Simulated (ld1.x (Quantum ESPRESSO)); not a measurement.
## Scattering properties, TM potential for Pr (Z = 59)

* Element: Pr
* Generator: ld1.x (Quantum ESPRESSO) 7.5
* Type: norm-conserving Troullier–Martins (Kleinman–Bylander form)
* Functional: PBE
* Relativity: fully relativistic
* Frozen core: [Xe]
* Valence charge: 5
* Reference configuration: 4f3 5d0 6s2 6p0
* Partial waves: 6s (bound): rc 3.95 bohr; 6p (bound, empty): rc 4.20 bohr; 5d (bound, empty): rc 3.75 bohr; 4f (bound): rc 1.75 bohr
* Local potential: the f channel
* Core correction: none

Open shells are filled in proportion to 2j + 1 (rel_dist='average').

The phase is arctan(r·u′/u) with u = r·R(r), unwrapped; energies in Ry, scanned from -2 to 5 Ry. A pole is an energy at which the radial function vanishes at the test radius. The pseudo phase is shifted by a multiple of π to meet the all-electron one at the reference energy, and phase errors are pseudo minus all-electron; the curves can meet again beyond the range given. Levels narrower than the energy grid can be missing from the lists of poles. n/a: not evaluated, since a narrow level or a reset projector energy made the automatic matching unsafe.

**Question.** For each channel, where are the poles, and over which energies does the pseudopotential scatter like the atom?

**Answer.**

```
channel  radius (bohr)  reference energy (Ry)  poles, all-electron      poles, pseudo  unbroken range about the reference energy with phases within 0.05 rad  phase error 1 Ry above the reference energy (rad)
      s           4.55                  -0.25           0.32, 3.20   0.28, 1.74, 4.71                                                              below 0.6                                             -0.082
   p1/2           4.55                  -0.10    -1.71, 0.81, 3.83  -1.50, 0.73, 2.91                                                            -1.5 to 1.1                                             -0.031
   p3/2           4.55                  -0.09    -1.50, 0.92, 4.01         0.78, 2.85                                                            -1.5 to 0.9                                             -0.051
   d3/2           4.55                  -0.16           0.00, 1.98   0.00, 1.99, 3.10                                                              below 2.8                                             +0.024
   d5/2           4.55                  -0.14           0.03, 2.01   0.03, 1.94, 2.52                                                              below 2.2                                             -0.005
   f5/2           4.55                  -0.11    -0.10, 1.44, 3.78         1.49, 4.08                                                                    n/a                                                n/a
   f7/2           4.55                  -0.08    -0.07, 1.45, 3.79         1.49, 4.08                                                                    n/a                                                n/a
```

Note: ghost states, extra bound levels that the all-electron valence spectrum of the same l lacks: s at -449.5 eV, p1/2 at -311.2 eV, p3/2 at -309.7 eV, s at -124.7 eV, p3/2 at -22.0 eV and 1 more. A true bound ghost makes a file unfit for plane-wave use.

Phases in the p3/2 channel:

```json
{"E (Ry)": "-2.00", "all-electron": "1.398", "pseudo": "-1.741"}
{"E (Ry)": "-1.76", "all-electron": "1.379", "pseudo": "-1.759"}
{"E (Ry)": "-1.52", "all-electron": "-1.071", "pseudo": "-1.756"}
{"E (Ry)": "-1.28", "all-electron": "-1.773", "pseudo": "-1.785"}
{"E (Ry)": "-1.04", "all-electron": "-1.810", "pseudo": "-1.817"}
{"E (Ry)": "-0.80", "all-electron": "-1.856", "pseudo": "-1.862"}
{"E (Ry)": "-0.56", "all-electron": "-1.934", "pseudo": "-1.939"}
{"E (Ry)": "-0.32", "all-electron": "-2.101", "pseudo": "-2.104"}
{"E (Ry)": "-0.08", "all-electron": "-2.659", "pseudo": "-2.659"}
{"E (Ry)": "0.16", "all-electron": "-3.997", "pseudo": "-4.016"}
{"E (Ry)": "0.40", "all-electron": "-4.466", "pseudo": "-4.490"}
{"E (Ry)": "0.64", "all-electron": "-4.621", "pseudo": "-4.653"}
{"E (Ry)": "0.88", "all-electron": "-4.703", "pseudo": "-4.750"}
{"E (Ry)": "1.12", "all-electron": "-4.762", "pseudo": "-4.846"}
{"E (Ry)": "1.36", "all-electron": "-4.818", "pseudo": "-5.017"}
{"E (Ry)": "1.60", "all-electron": "-4.886", "pseudo": "-5.848"}
{"E (Ry)": "1.84", "all-electron": "-4.998", "pseudo": "-7.422"}
{"E (Ry)": "2.08", "all-electron": "-5.289", "pseudo": "-7.674"}
{"E (Ry)": "2.32", "all-electron": "-6.513", "pseudo": "-7.763"}
{"E (Ry)": "2.56", "all-electron": "-7.417", "pseudo": "-7.813"}
{"E (Ry)": "2.80", "all-electron": "-7.631", "pseudo": "-7.848"}
{"E (Ry)": "3.04", "all-electron": "-7.720", "pseudo": "-7.877"}
{"E (Ry)": "3.28", "all-electron": "-7.770", "pseudo": "-7.906"}
{"E (Ry)": "3.52", "all-electron": "-7.805", "pseudo": "-7.937"}
{"E (Ry)": "3.76", "all-electron": "-7.831", "pseudo": "-7.976"}
{"E (Ry)": "4.00", "all-electron": "-7.853", "pseudo": "-8.035"}
{"E (Ry)": "4.24", "all-electron": "-7.874", "pseudo": "-8.148"}
{"E (Ry)": "4.48", "all-electron": "-7.894", "pseudo": "-8.484"}
{"E (Ry)": "4.72", "all-electron": "-7.917", "pseudo": "-9.903"}
{"E (Ry)": "4.96", "all-electron": "-7.944", "pseudo": "-10.615"}
```

Cost: the calculation behind this took 4.6 s of wall time on one thread (processor not recorded).
